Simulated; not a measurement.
Reactions of CH$_{4}$ClGaS, SMILES `C[S][GaH][Cl]`.

Program: an electronic-structure code. Geometries: PBE0-D4/def2-TZVP. ΔE: electronic, gas phase. CCSD(T)/CBS adds triple-zeta CCSD(T) − MP2 to the extrapolated MP2 energy (def2 sets, frozen cores). This one scheme is used for every species. Functionals use def2-TZVPP. For Ga, Ge outer-core shells are correlated without core-valence functions, which leaves a few kJ/mol of doubt a bond. Scalar relativity is left out up to krypton. Each species was taken in one conformer, which may not be the lowest.

```csv
reaction,ωB97M-V (kJ/mol),MP2/CBS(def2) (kJ/mol),CCSD/CBS(def2) (kJ/mol),PBE-D4 (kJ/mol)
`C[S][GaH][Cl]` + `O[CH2][GeH3]` → `[Cl][GaH][GeH3]` + `CSCO`,47,57,52,39
`C[S][GaH][Cl]` + H₂S → `[Cl][GaH2]` + `CSS`,119,129,127,115
`C[S][GaH][Cl]` + `C[O][Zn][Cl]` → `C[S][Ga]([Cl])[Cl]` + `C[O][ZnH]`,7,15,20,4
`C[S][GaH][Cl]` + ethylmethylamine → `CC[N](C)[GaH][Cl]` + CH₃SH,47,40,42,49
`C[S][GaH][Cl]` + `CCBS` → `CC(C)BS` + `[SH][GaH][Cl]`,-12,-11,-12,-6
```

Question: Give the CCSD(T)/CBS values in the same order. (Estimate.)

Answer: the program gave: 52, 127, 17, 41, -12 kJ/mol.

Largest T1 diagnostic: 0.017, for `C[O][ZnH]`.

Wall-clock times of runs on species here: PBE0-D4/def2-TZVP vibrational analysis (15 runs), 2.9 s to 4.3 min each. They ran on 2 to 4 threads of various AMD EPYC, Arm Neoverse and Intel Xeon processors (where recorded). Some shared hosts; development build.
